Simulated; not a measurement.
Values are calculated unless marked as measured or tabulated.
Valence configurations of the fermium ion Fm2+ (all share [Rn]). Level of theory: Dirac Kohn-Sham, PBEsol, spin-unpolarised, spherical densities, finite nucleus; open shells fill j = l - 1/2 first; Fermi nuclear charge, rms radius 5.89 fm (estimated from 0.836 A^(1/3) + 0.57 fm) (a radial shooting solver on a logarithmic mesh with Libxc functionals). Energies are relative to 5f12; eigenvalues in eV.

| valence | E (eV) | e(5f5/2) | e(5f7/2) | e(6d3/2) | e(7p1/2) | e(7s1/2) |
|---|---|---|---|---|---|---|
| 5f12 | 0.000 | -20.515 | -18.549 | - | - | - |
| 5f11 7p1 | 9.704 | -27.743 | -25.668 | - | -13.413 | - |
| 5f11 7s1 | 4.979 | -26.684 | -24.612 | - | - | -17.519 |
| 5f11 6d1 | 6.410 | -24.831 | -22.766 | -14.980 | - | - |
| 5f10 6d1 7s1 | 14.828 | -31.266 | -29.095 | -17.734 | - | -18.376 |
| 5f11.5 6d0.5 | 2.866 | -22.650 | -20.635 | -14.237 | - | - |
| 5f11.5 7s0.5 | 1.972 | -23.531 | -21.513 | - | - | -16.556 |
| 5f10 7s2 | 14.376 | -33.314 | -31.135 | - | - | -19.339 |
| 5f10 6d1 7p1 | 19.810 | -32.293 | -30.120 | -18.513 | -13.984 | - |
| 5f11.5 7p0.5 | 4.228 | -24.072 | -22.052 | - | -12.372 | - |

NIST lists [Rn] 5f12 as the ground configuration; this level of theory agrees among the configurations tried. The energies are those of spherical spin-averaged densities, not of single terms.

Time and hardware: 10 timed runs behind this needed 0.26 to 0.3 s of wall time each (median 0.28 s), on one thread (processor not recorded).
